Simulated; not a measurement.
The mean radii <r> (bohr) of the occupied orbitals of an atom or ion are listed with their occupations. Calculated with a radial shooting solver on a logarithmic mesh with Libxc functionals: Dirac Kohn-Sham, PBE, spin-unpolarised, spherical densities, point nucleus.

| orbital | occ. | <r> |
|---|---|---|
| 1s1/2 | 2 | 0.01100 |
| 2s1/2 | 2 | 0.04529 |
| 2p1/2 | 2 | 0.03589 |
| 2p3/2 | 4 | 0.04810 |
| 3s1/2 | 2 | 0.1191 |
| 3p1/2 | 2 | 0.1111 |
| 3p3/2 | 4 | 0.1328 |
| 3d3/2 | 4 | 0.1136 |
| 3d5/2 | 6 | 0.1197 |
| 4s1/2 | 2 | 0.2564 |
| 4p1/2 | 2 | 0.2530 |
| 4p3/2 | 4 | 0.2937 |
| 4d3/2 | 4 | 0.2862 |
| 4d5/2 | 6 | 0.2974 |
| 4f5/2 | 6 | 0.2782 |
| 4f7/2 | 8 | 0.2835 |
| 5s1/2 | 2 | 0.5151 |
| 5p1/2 | 2 | 0.5283 |
| 5p3/2 | 4 | 0.6120 |
| 5d3/2 | 4 | 0.6599 |
| 5d5/2 | 6 | 0.6873 |
| 6s1/2 | 2 | 1.106 |
| 6p1/2 | 2 | 1.209 |
| 6p3/2 | 4 | 1.450 |
| 5f5/2 | 6 | 0.8819 |
| 5f7/2 | 8 | 0.9065 |
| 6d3/2 | 0.4 | 1.910 |
| 6d5/2 | 0.6 | 2.000 |

Name the element and its charge. Open shells, if any, are shared by 2j + 1.

Answer. Z = 105, dubnium, charge +4: Db4+ in [Rn] 5f14 6d1. The 1s radius gives Z: for a bare nucleus <r> = (2 gamma + 1)/(2Z) with gamma = sqrt(1 - (Z/c)^2), 0.01088 bohr for Z = 105, and screening makes it slightly larger (0.01100 here). The occupations add up to 101, and the charge is Z minus that.

Cost: the run behind this took 0.36 s (wall time) on one thread (processor not recorded).
